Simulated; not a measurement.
Reactions of BH₇N₂Si (`NB[SiH2]N`).

Calculated with an electronic-structure code (gas phase, PBE0-D4/def2-TZVP geometries, no zero-point term in ΔE). CCSD(T)/CBS is the MP2 limit (def2-TZVPP, def2-QZVPP) plus CCSD(T) − MP2 in def2-TZVPP, frozen cores. This one scheme is used for every species. def2 core potentials past Kr. For Ge, Se, Te outer-core shells are correlated without core-valence functions, which leaves a few kJ/mol of doubt a bond. Scalar relativity is left out up to krypton. One conformer a species, not always the lowest. Close contacts that the SMILES don't draw, and that count in the energies: H···Al 1.86 Å in `N[SiH2]B[CH2][AlH2]`.

```json
{"reaction": "`NB[SiH2]N` + `[SH][GeH3]` → `NB[S][GeH3]` + `N[SiH3]`", "HF/CBS(def2) (kJ/mol)": "-99", "CCSD(T)/CBS(def2) (kJ/mol)": "-94"}
{"reaction": "`NB[SiH2]N` + H₂S → `NBS` + `N[SiH3]`", "HF/CBS(def2) (kJ/mol)": "-102", "CCSD(T)/CBS(def2) (kJ/mol)": "-91"}
{"reaction": "`NB[SiH2]N` + `[OH][GeH3]` → `N[SiH2][O][GeH3]` + `BN`", "HF/CBS(def2) (kJ/mol)": "-179", "CCSD(T)/CBS(def2) (kJ/mol)": "-153"}
{"reaction": "`NB[SiH2]N` + `[CH3][AlH2]` → `N[SiH2]B[CH2][AlH2]` + NH₃", "HF/CBS(def2) (kJ/mol)": "112", "CCSD(T)/CBS(def2) (kJ/mol)": "60"}
{"reaction": "`NB[SiH2]N` + `CC(F)OCCF` → `NBOCCF` + `CC(F)[SiH2]N`", "HF/CBS(def2) (kJ/mol)": "-160", "CCSD(T)/CBS(def2) (kJ/mol)": "-152"}
{"reaction": "`NB[SiH2]N` + `F[SiH2][CH2][AlH2]` → `N[SiH2]B[CH2][AlH2]` + `N[SiH2]F`", "HF/CBS(def2) (kJ/mol)": "50", "CCSD(T)/CBS(def2) (kJ/mol)": "12"}
{"reaction": "`NB[SiH2]N` + H₂Te → `N[SiH2][TeH]` + `BN`", "HF/CBS(def2) (kJ/mol)": "-99", "CCSD(T)/CBS(def2) (kJ/mol)": "-97"}
{"reaction": "`NB[SiH2]N` + `OBF` → `N[SiH2]OBF` + `BN`", "HF/CBS(def2) (kJ/mol)": "-164", "CCSD(T)/CBS(def2) (kJ/mol)": "-137"}
{"reaction": "`NB[SiH2]N` + H₂Se → `NB[SiH2][SeH]` + NH₃", "HF/CBS(def2) (kJ/mol)": "-22", "CCSD(T)/CBS(def2) (kJ/mol)": "-35"}
{"reaction": "`NB[SiH2]N` + HCl → `NB[SiH2]Cl` + NH₃", "HF/CBS(def2) (kJ/mol)": "-65", "CCSD(T)/CBS(def2) (kJ/mol)": "-64"}
```

Largest T1 diagnostic: 0.013, for `N[SiH2]B[CH2][AlH2]`.

Wall times of runs on species here (2 to 15 atoms): PBE0-D4/def2-TZVPP single point (25 runs), 0.2 to 4.6 s each on 2 to 4 threads, plus one NVIDIA H100 GPU for one of the runs; PBE0-D4/def2-TZVP vibrational analysis (18 runs), 1.5 s to 2.9 min each on 2 to 4 threads. They ran on various AMD EPYC, Arm Neoverse and Intel Xeon processors (where recorded). Some hosts and some GPUs were shared, so the times are rough. The program was a development build.
